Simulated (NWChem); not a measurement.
```csv
,SMILES,formula,geometry optimised at
A,[Bi]([TeH])([OH])[OH],BiH3TeO2,PBE0/def2-SVP
B,[OH][Ga]([Cl])[Br],GaHOBrCl,PBE-D3(BJ)/def2-SVP
C,[Au]([SH])<-[C-]#[O+],CHAuOS,PBE-D3(BJ)/def2-SVP
D,[SiH3][BiH2],SiBiH5,PBE0/def2-SVP
```

**Question.** Rank by dipole moment, lowest first, as NWChem gives it at B3PW91/def2-SVP; def2 core potentials past Kr. Flexible species stand in one conformer each, which need not be the lowest.

**Answer.** D (0.91 D), B (1.30 D), A (1.60 D), C (3.03 D)
